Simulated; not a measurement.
All-electron atom: Pm3+ in [Xe] 4f4 (the NIST ground configuration).

Method: scalar-relativistic Kohn-Sham, TASK exchange with Perdew-Wang LDA correlation, spin-unpolarised, spherical densities, finite nucleus; meta-GGA in the generalised Kohn-Sham scheme; Fermi nuclear charge, rms radius 4.962 fm; computed with a radial shooting solver on a logarithmic mesh with Libxc functionals.

Energy parts (hartree):
part                       energy
total                 -10017.8675
kinetic                10683.2244
electron-nucleus      -24294.3722
Hartree                 3819.4272
exchange-correlation    -226.1469

Orbitals (lengths in bohr, moments of r in powers of bohr):
orbital  occ.  eigenvalue (hartree)   <1/r>
1s          2             -1658.238   67.38
2s          2             -271.5725   15.59
2p          6             -242.6030   14.66
3s          2             -60.46565   5.704
3p          6             -51.33387   5.381
3d         10             -38.78133   5.100
4s          2             -13.09902   2.387
4p          6             -10.07230   2.200
4d         10              -5.76481   1.931
5s          2              -2.63989  0.9403
5p          6              -1.85338  0.8171
4f          4              -1.13004   1.400

The highest occupied level is 4f at -30.750 eV. The electron density at the nucleus is 5.151e+05 e/bohr^3 (large components only). For comparison, the ionisation energy in NIST's Atomic Spectra Database is 41.2 eV (semi-empirical). In exact Kohn-Sham theory the highest level is minus the ionisation energy, but local and semilocal functionals leave it too shallow, through self-interaction and a potential that decays too fast; potentials with the right tail come closer.

Beside tabulated values, note that spin-unpolarised runs miss the spin-polarisation part of the exchange energy of open shells.

Empty levels of this run are not shown, since the potential may be unsettled where no density lies.

Cost: the run behind this needed 0.19 s (wall time) on one thread (processor not recorded).
